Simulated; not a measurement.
The numbers below are computed, except where a source is named.
Species: Rh3+. Configuration: [Ar] 3d10 4s2 4p5 4d7 (not the ground configuration).

Level of theory: Dirac Kohn-Sham, PBE, spin-unpolarised, spherical densities, finite nucleus; open shells fill j = l - 1/2 first; Fermi nuclear charge, rms radius 4.4945 fm (a radial shooting solver on a logarithmic mesh with Libxc functionals).

Energy parts (eV):
total: -130100.549
kinetic: 135636.846
electron-nucleus: -313381.598
Hartree: 51386.708
exchange-correlation: -3742.506

Orbitals (lengths in bohr, moments of r in powers of bohr; r(max) is where P^2 peaks):
orbital  occ.  eigenvalue (eV)      <r>   r(max)     <r^2>  small-component weight
1s1/2       2        -23066.03  0.03263  0.02117  0.001438                2.71e-02
2s1/2       2        -3377.021   0.1416   0.1199   0.02368                5.62e-03
2p1/2       2        -3129.761   0.1203  0.09293   0.01777                5.63e-03
2p3/2       4        -2985.116   0.1252  0.09701   0.01911                5.43e-03
3s1/2       2        -635.7613   0.3903   0.3516    0.1745                1.55e-03
3p1/2       2        -538.9478   0.3829   0.3382    0.1706                1.50e-03
3p3/2       4        -514.0532   0.3936   0.3479    0.1801                1.44e-03
3d3/2       4        -342.6315   0.3681   0.2898    0.1621                1.33e-03
3d5/2       6        -337.7206   0.3716   0.2926    0.1650                1.31e-03
4s1/2       2        -119.9679   0.9699   0.8784     1.064                3.86e-04
4p1/2       2         -90.1775    1.041   0.9220     1.236                3.36e-04
4p3/2       3         -86.1183    1.069   0.9459     1.304                3.21e-04
4d3/2       4         -40.7960    1.345    1.097     2.132                2.07e-04
4d5/2       3         -40.2911    1.358    1.106     2.171                2.03e-04

The highest occupied level is 4d5/2 at -40.291 eV. The density falls to 0.001 e/bohr^3 at r = 3.19 bohr. The electron density at the nucleus is 1.21e+05 e/bohr^3.

Cost: the run behind this needed 0.14 s (wall time) on one thread (processor not recorded).
